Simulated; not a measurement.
The numbers below are computed, except where a source is named.
Fr I, configuration [Rn] 7s1. Level of theory: Dirac Kohn-Sham, HCTH/407, spin-unpolarised, spherical densities, finite nucleus; Fermi nuclear charge, rms radius 5.6951 fm (a radial shooting solver on a logarithmic mesh with Libxc functionals).

Radial electron density D(r) = 4 pi r^2 rho(r):

r (bohr)  D(r) (e/bohr)
0.001141          20.44
0.001609          32.13
0.002269          48.79
0.003176          70.08
0.00448           95.14
0.006319          118.1
0.008913          130.6
0.01247           127.3
0.01759           116.7
0.02482           122.5
0.03473           151.6
0.04899           165.0
0.0691            139.0
0.09669           141.3
0.1364            156.8
0.1924            106.2
0.2714            103.3
0.3798            98.85
0.5357            46.52
0.7556            31.73
1.057             19.05
1.492             8.769
2.104             4.894
2.944             1.793
4.153            0.4660
5.858            0.1901
8.263           0.06969
11.56           0.01069
16.31         0.0002453

D(r) has 4 maxima, at r = 0.00973, 0.0456, 0.127, 0.318 bohr, and minima at 0.0195, 0.0804, 0.228 bohr, inside which lie 2.04, 10.94, 30.13 electrons.

Timing: the calculation behind this took 0.29 s of wall time on one thread (processor not recorded).
